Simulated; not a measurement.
Results of a calculation; reference values are marked as such.
Sg1.25+, configuration [Rn] 5f14 7s2 6d(up 1.5, down 1.25) (fractional occupations, a model configuration). Level of theory: scalar-relativistic Kohn-Sham, LDA (Slater exchange, Perdew-Wang correlation), spin-polarised, spherical densities, finite nucleus; Fermi nuclear charge, rms radius 5.97 fm (estimated from 0.836 A^(1/3) + 0.57 fm) (a radial shooting solver on a logarithmic mesh with Libxc functionals).

Normalised radial functions P(r) = r R(r), r in bohr:

```
   r/bohr * 6d up (the largest magnitude, 0.756, reaches the edge; | marks zero)
 0.001916                             *
 0.002249                             *
 0.002618                             *
 0.003072                             *
 0.003576                             *
 0.004197                             *
 0.004886                             *
 0.005733                             *
 0.006675                             *
 0.007833                             *
 0.009118                             *
   0.0107                             *
  0.01246                             *
  0.01462                             |*
  0.01702                             |*
  0.01997                             |*
  0.02325                             |*
  0.02728                             | *
  0.03176                             |  *
  0.03727                             |  *
  0.04339                             |   *
  0.05092                             |    *
  0.05928                             |     *
  0.06957                             |     *
  0.08099                             |     *
  0.09504                             |    *
   0.1106                             |  *
   0.1298                             *
   0.1512                         *   |
   0.1774                      *      |
   0.2065                     *       |
   0.2423                     *       |
   0.2821                        *    |
   0.3311                             *
   0.3854                             |     *
   0.4523                             |          *
   0.5265                             |           *
   0.6179                             |          *
   0.7193                             |    *
   0.8441                          *  |
   0.9827                  *          |
    1.153          *                  |
    1.343     *                       |
    1.575  *                          |
    1.834  *                          |
    2.152    *                        |
    2.506        *                    |
     2.94             *               |
    3.423                 *           |
    4.017                     *       |
    4.676                        *    |
    5.488                           * |
    6.389                            *|
    7.497                             *
    8.728                             *
```

6d up: eigenvalue -14.473 eV, 3 radial nodes at r = 0.128, 0.329, 0.800 bohr, <r> = 2.11 bohr, 90 % of the charge inside 3.22 bohr.

Time and hardware: the run behind this took 0.47 s (wall time) on one thread (processor not recorded).
